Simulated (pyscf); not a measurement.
PySCF, gas phase, ωB97X-D3(BJ)/def2-SVP geometries.

Task: For F–Si•(F)–C(F)(F)–O–Si(F)(F)–F → F–C•(F)–Si(F)(F)–O–Si(F)(F)–F, a group migration (doublet surface; C–O broken, O–Si formed), PBE/def2-TZVP gives ΔE‡ = 106.1 kJ/mol and ΔE = -153.9 kJ/mol (zero: the reactant's lowest minimum found). In which direction and how far do PBE0-D3(BJ)/def2-TZVP, M06-2X/def2-TZVP, ωB97M-D3(BJ)/def2-TZVP move these?

Result: PBE0-D3(BJ): ΔE‡ = 117.1 kJ/mol, ΔE = -165.6 kJ/mol; M06-2X: ΔE‡ = 113.7 kJ/mol, ΔE = -170.3 kJ/mol; ωB97M-D3(BJ): ΔE‡ = 112.1 kJ/mol, ΔE = -177.9 kJ/mol. PBE's barrier lies under all of them, by 6.1 to 11.0 kJ/mol. Its reaction energy lies over all of them, by 11.8 to 24.0 kJ/mol. F–Si•(F)–C(F)(F)–O–Si(F)(F)–F lies 199.4 kJ/mol over its isomer F–C•(O–Si(F)(F)–F)–Si(F)(F)–F (electronic energy, ωB97M-D3(BJ)/def2-TZVP). F–C•(F)–Si(F)(F)–O–Si(F)(F)–F lies 21.5 kJ/mol over its isomer F–C•(O–Si(F)(F)–F)–Si(F)(F)–F (electronic energy, ωB97M-D3(BJ)/def2-TZVP). This is the saddle that the search found; another between the same sides may lie lower.
